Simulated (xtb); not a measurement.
NMP (C5H9NO), SMILES N1(C)C(CCC1)=O. All values are semi-empirical tight-binding results from xtb (GFN2-xTB unless named), good for trends rather than for accurate numbers. Geometry optimised at GFN2-xTB. One conformer was computed; it need not be the lowest.

Optimised geometry:

```xyz
16

C      2.1065    -0.1083     0.0673
N      0.6935     0.0893    -0.0870
C      0.1594     0.9861    -1.0832
C     -1.3201     1.1053    -0.7009
C     -1.6031    -0.1961     0.0478
C     -0.2410    -0.6276     0.5736
O     -0.0156    -1.4651     1.4180
H      2.5963     0.8265     0.3507
H      2.5521    -0.4753    -0.8615
H      2.2507    -0.8474     0.8539
H      0.2847     0.5592    -2.0882
H      0.6816     1.9467    -1.0523
H     -1.4623     1.9562    -0.0340
H     -1.9585     1.2403    -1.5716
H     -2.3178    -0.0873     0.8607
H     -1.9664    -0.9793    -0.6206
```

Computed properties:
The orbital gap is 5.13 eV and the dipole moment is 4.44 D. The zero-point energy comes out as 84.9 kcal/mol and the G − E(el) at 298.15 K (modified RRHO) comes out as 65.4 kcal/mol. The static polarisability (D4 model) comes out as 69.0 bohr³ and the solvation energy, GFN2-xTB/ALPB(water) comes out as -5.7 kcal/mol. The solvation energy, GFN2-xTB/ALPB(octanol) comes out as -7.6 kcal/mol.

Computed IR lines (harmonic; lines under 4 % of the strongest left out, lines within 3 cm⁻¹ merged):
ν (cm⁻¹): 1095 (w), 1276 (w), 1408 (m), 1776 (vs), 2878 (w), 2948 (w), 2971 (w), 2998 (w), 3020 (w) (against the strongest line: vs over 80 %, s over 45 %, m over 15 %, w over 4 %, vw less)

Computed atomic charges and the Wiberg bond orders between heavy atoms:
charges (e) C1 -0.04, N2 -0.10, C3 0.00, C4 -0.06, C5 -0.09, C6 0.27, O7 -0.44, H8 0.05, H9 0.04, H10 0.08, H11 0.04, H12 0.04, H13 0.05, H14 0.05, H15 0.06, H16 0.06. Bond orders C1–N2 1.00, N2–C3 0.99, C3–C4 1.00, C4–C5 1.01, N2–C6 1.24, C5–C6 0.96, C6–O7 1.69.
